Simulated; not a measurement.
Values are calculated unless marked as measured or tabulated.
Pu+, 93 electrons, occupied as [Rn] 5f6 7s1. Level of theory: Dirac Kohn-Sham, PBEsol, spin-unpolarised, spherical densities, finite nucleus; open shells are shared between the two j in proportion to 2j + 1; Fermi nuclear charge, rms radius 5.8948 fm (a radial shooting solver on a logarithmic mesh with Libxc functionals).

Unscreened Slater integrals over Kohn-Sham orbitals (hartree). Large and small components are both included.

integral,value
"F0(5f7/2,5f7/2)",0.64123
"F2(5f7/2,5f7/2)",0.30741
"F4(5f7/2,5f7/2)",0.19717
"F6(5f7/2,5f7/2)",0.14352
"F0(5f7/2,5f5/2)",0.65314
"F2(5f7/2,5f5/2)",0.31393
"F4(5f7/2,5f5/2)",0.20160
"G2(5f7/2,5f5/2)",0.31355
"G4(5f7/2,5f5/2)",0.20142
"G6(5f7/2,5f5/2)",0.14670
"F0(5f7/2,7s1/2)",0.29944
"G3(5f7/2,7s1/2)",0.023804
"F0(5f7/2,6p3/2)",0.53575
"F2(5f7/2,6p3/2)",0.24014
"G2(5f7/2,6p3/2)",0.17060
"G4(5f7/2,6p3/2)",0.12284
"F0(5f5/2,5f5/2)",0.66559
"F2(5f5/2,5f5/2)",0.32105
"F4(5f5/2,5f5/2)",0.20650
"F0(5f5/2,7s1/2)",0.30070
"G3(5f5/2,7s1/2)",0.021785
"F0(5f5/2,6p3/2)",0.54230
"F2(5f5/2,6p3/2)",0.23976
"G2(5f5/2,6p3/2)",0.16555
"G4(5f5/2,6p3/2)",0.11999
"F0(7s1/2,7s1/2)",0.23984
"F0(7s1/2,6p3/2)",0.29177
"G1(7s1/2,6p3/2)",0.035987
"F0(6p3/2,6p3/2)",0.48723
"F2(6p3/2,6p3/2)",0.26535

The run behind this took 0.33 s of wall time on one thread (processor not recorded).
